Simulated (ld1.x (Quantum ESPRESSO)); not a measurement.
Pseudopotential generation for Pa: RRKJ, PBE, scalar-relativistic.

```json
{
  "Element": "Pa",
  "Generator": "ld1.x (Quantum ESPRESSO) 7.5",
  "Type": "norm-conserving RRKJ (Kleinman–Bylander form)",
  "Functional": "PBE",
  "Relativity": "scalar-relativistic",
  "Frozen core": "[Rn]",
  "Valence charge": "5",
  "Reference configuration": "5f2 6d1 7s0 7p0 (charge +2)",
  "Partial waves": "7p (bound, empty): rc 4.15 bohr; 6d (bound): rc 2.60 bohr; 5f (bound): rc 1.95 bohr; 7s (bound, empty): rc 2.95 bohr",
  "Local potential": "the s channel",
  "Core correction": "a·sin(br)/r model core inside 1.45 bohr",
  "rho0": "0.001"
}
```

Question: Is a potential produced?

Answer: No. ld1.x (Quantum ESPRESSO) 7.5 stopped with "compute_phi: phi has nodes before r_c": the RRKJ expansion in Bessel functions gave a pseudo-wave with a node inside its radius. Before that it printed "This function has    1 nodes for 0 < r <    4.113".

The run behind this lasted 0.14 s of wall time on one thread (processor not recorded).
